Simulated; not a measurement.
## Group exchange: C3H9BS + SiH2(CH3)(OH) → B(CH3)2(SH) + C2H8OSi

Species: C3H9BS `CSB(C)C`, singlet; SiH2(CH3)(OH), singlet; B(CH3)2(SH), singlet; C2H8OSi `CC[SiH2]O`, singlet. The partners trade CH3 for H: S–CH3 and C–H bonds give way to S–H and C–CH3.

Shapes, held fixed at every level: PBE0-D4/def2-TZVP. Flexible molecules stand in one conformer, not always the lowest. Programs: an electronic-structure code. The zero-point and thermal change to 298 K, harmonic and unscaled (PBE0-D4/def2-TZVP), is -2.0 kJ/mol.

Problem. Estimate ΔH(298 K) of this reaction.

Solution. The highest level, CCSD(T)/CBS estimate, gives ΔH(298 K) = +0.9 kJ/mol; the levels span -14.5 to +3.3. That is about zero within the method's error. They disagree on the sign: 5 of 8 are positive. The column of differences is taken from that level and isn't an error. No measured value is set beside it here. The CBS estimate extrapolates MP2 from def2-TZVPP and def2-QZVPP and adds CCSD(T) − MP2 in the triple-zeta set, cores frozen. Core time is wall time times threads, on shared x86 and Arm servers, and rough.

| level | kind | ΔH(298 K) (kJ/mol) | less CCSD(T)/CBS estimate | core time (sum over the molecules) |
| --- | --- | --- | --- | --- |
| SPW92/def2-TZVPP | LDA | +0.3 | -0.6 | 20 s |
| r2SCAN-D4/def2-TZVPP | meta-GGA | +3.3 | +2.4 | 71 s |
| B3LYP-D4/def2-TZVPP | global hybrid | +1.7 | +0.8 | 70 s |
| wB97M-V/def2-TZVPP | range-separated hybrid | +0.5 | -0.4 | 2.4 min |
| MP2/def2-SVP | perturbation theory | -12.4 | -13.3 | – |
| CCSD(T)/def2-SVP | coupled cluster or CI | -14.5 | -15.4 | 62 s |
| CCSD/def2-TZVPP | coupled cluster or CI | -3.3 | -4.2 | – |
| CCSD(T)/CBS estimate | coupled cluster or CI | +0.9 | 0.0 | 39 min |

Timing: 28 of the runs behind this (inputs of 9 to 14 atoms) took 1.3 s to 5.2 min of wall time each (median 6.3 s), on 2 to 4 threads of Intel Xeon Platinum 8581C (where recorded). For example: CCSD(T)/def2-SVP single point (4 runs), 1.6 to 6 s each; B3LYP-D4/def2-TZVPP single point (4 runs), 2.1 to 6.5 s each; wB97M-V/def2-TZVPP single point (4 runs), 4.1 to 16 s each; PBE0-D4/def2-TZVP vibrational analysis (4 runs), 65 s to 5.2 min each. This isn't a like-for-like benchmark. Some hosts were shared, and the program was a development build.
